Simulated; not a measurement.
Values are calculated unless marked as measured or tabulated.
Species: the actinium ion Ac3+. Configuration: [Xe] 4f14 5d10 6s1 6p6 7s1 (not the ground configuration).

Code: a radial shooting solver on a logarithmic mesh with Libxc functionals. Model: scalar-relativistic Kohn-Sham, r2SCAN, spin-polarised, spherical densities, finite nucleus; open shells are filled with parallel spins first (spin-orbit coupling, left out, can overturn this in heavy ions); meta-GGA in the generalised Kohn-Sham scheme; Fermi nuclear charge, rms radius 5.6697 fm.

Energy parts (Ry):
part                        energy
total                  -51383.3831
kinetic                 59587.2782
electron-nucleus      -129169.2420
Hartree                 19087.0946
exchange-correlation     -888.5139

Orbitals (lengths in bohr, moments of r in powers of bohr):
| orbital | occ. | eigenvalue (Ry) | <r^2> | <1/r> |
|---|---|---|---|---|
| 1s up | 1 | -7874.842 | 0.0002873 | 115.7 |
| 1s down | 1 | -7874.836 | 0.0002873 | 115.7 |
| 2s up | 1 | -1458.111 | 0.004310 | 27.27 |
| 2s down | 1 | -1458.108 | 0.004310 | 27.27 |
| 2p up | 3 | -1225.214 | 0.003792 | 23.16 |
| 2p down | 3 | -1225.211 | 0.003792 | 23.16 |
| 3s up | 1 | -366.2379 | 0.02757 | 10.09 |
| 3s down | 1 | -366.2343 | 0.02757 | 10.09 |
| 3p up | 3 | -300.7610 | 0.02924 | 8.917 |
| 3p down | 3 | -300.7573 | 0.02924 | 8.917 |
| 3d up | 5 | -240.7621 | 0.02433 | 8.295 |
| 3d down | 5 | -240.7583 | 0.02433 | 8.295 |
| 4s up | 1 | -93.20106 | 0.1286 | 4.380 |
| 4s down | 1 | -93.19201 | 0.1285 | 4.380 |
| 4p up | 3 | -71.70144 | 0.1488 | 3.888 |
| 4p down | 3 | -71.69168 | 0.1488 | 3.888 |
| 4d up | 5 | -48.91153 | 0.1637 | 3.508 |
| 4d down | 5 | -48.90050 | 0.1637 | 3.508 |
| 4f up | 7 | -24.43527 | 0.1688 | 3.152 |
| 4f down | 7 | -24.42438 | 0.1688 | 3.153 |
| 5s up | 1 | -21.70477 | 0.5724 | 1.935 |
| 5s down | 1 | -21.68831 | 0.5721 | 1.934 |
| 5p up | 3 | -15.22170 | 0.7271 | 1.677 |
| 5p down | 3 | -15.20472 | 0.7244 | 1.678 |
| 5d up | 5 | -8.08284 | 1.044 | 1.375 |
| 5d down | 5 | -8.04553 | 1.034 | 1.380 |
| 6s up | 1 | -5.03438 | 2.753 | 0.8347 |
| 6s down | 0 | -4.91246 | 2.797 | 0.8279 |
| 6p up | 3 | -3.40090 | 3.951 | 0.6876 |
| 6p down | 3 | -3.31592 | 3.971 | 0.6799 |
| 7s up | 1 | -1.67054 | 12.70 | 0.3762 |

The highest occupied level is 7s up at -22.729 eV. The configuration is held as typed, so some empty levels lie below it. The spin density at the nucleus is 1255 e/bohr^3 (1s 5, 2s 2, 3s 1, 4s 1, 5s 6, 6s 1020, 7s 219). The density falls to 0.001 e/bohr^3 at r = 4.37 bohr. The electron density at the nucleus is 5.307e+06 e/bohr^3 (large components only).

The calculation behind this needed 0.37 s on one thread (processor not recorded).
